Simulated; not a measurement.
Results at the PBE0-D4/def2-TZVP geometry: size of the dipole moment (B3LYP/def2-TZVPP) 1.49 D; HOMO–LUMO gap (PBE/def2-TZVPP) 5.16 eV; LUMO energy (PBE0/def2-TZVPP) -1.49 eV.

Each molecule was computed in one conformer, which needn't be the lowest.

Question: Which molecule gave them?
A. `C[SiH2]C1=C(F)C1`
B. `B[SiH](F)OC`
C. `[AlH2][B]1CC1`
D. `BC[SiH](O)F`

Answer: D. The others give `C[SiH2]C1=C(F)C1`: 0.75, 4.95, -0.11; `[AlH2][B]1CC1`: 0.92, 3.38, -1.73; `B[SiH](F)OC`: 1.49, 3.36, -2.59.

B3LYP here is the variant with VWN-RPA as its local correlation; programs differ in this.

Wall times of runs on species here: PBE0-D4/def2-TZVP vibrational analysis (4 runs), 2 to 4 min each. They ran on 2 to 4 threads of Arm Neoverse V1 or Arm Neoverse V2 (where recorded). Some shared hosts; development build.
